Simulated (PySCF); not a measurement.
CF2GaNO (SMILES O=C=[N][Ga]([F])[F]), singlet, geometry from GFN2-xTB (such geometries of metal compounds can be far from the true shape).

The PySCF input:
```python
from pyscf import gto, scf, dft

mol = gto.M(
    atom='''
Ga    0.388627   -0.276188    0.466062
F     2.047251   -0.736174    0.498397
F    -0.611864   -0.517530    1.858984
N    -0.248328    0.456887   -1.061199
C    -1.189787    0.925247   -1.643819
O    -2.011112    1.386932   -2.296631
''',
    basis='sto-3g',
    charge=0,
    spin=0,
    verbose=4,
    max_memory=1800,
)

mf = dft.RKS(mol)
mf.xc = 'pbe'
mf = mf.density_fit(auxbasis='def2-universal-jkfit')
mf.kernel()
```

Problem. What does this run give for the HOMO-LUMO gap, dipole moment, number of basis functions, HOMO energy, total energy?

Solution. 
- HOMO-LUMO gap: 0.96 eV
- dipole moment: 1.65 D
- number of basis functions: 43
- HOMO energy: -0.61 eV
- total energy: -2264.219160 Ha
